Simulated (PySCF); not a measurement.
These are PySCF 2.14.0 with PBE-D3(BJ)/def2-TZVP // B3LYP-D3(BJ)/def2-TZVP values and carry that method's errors. Gas-phase values, no solvent. Excitations are Tamm–Dancoff values on a coarser integration grid. The basis has no diffuse functions, so Rydberg states are missing or too high.

Reference species (SMILES): `C/C(Cl)=C\Cl` (neutral, multiplicity 1).

```
Item               Value
---------------  -------
S1–T1 gap (TDA)  1.37 eV
HOMO–LUMO gap    4.68 eV
```

Changed species: `ClC(=CC)Cl`.

Task: What does the change do to the S1–T1 gap (TDA) and HOMO–LUMO gap?

Result: the S1–T1 gap (TDA) stays essentially unchanged; the HOMO–LUMO gap goes up by 0.15 eV, to 4.83 eV.
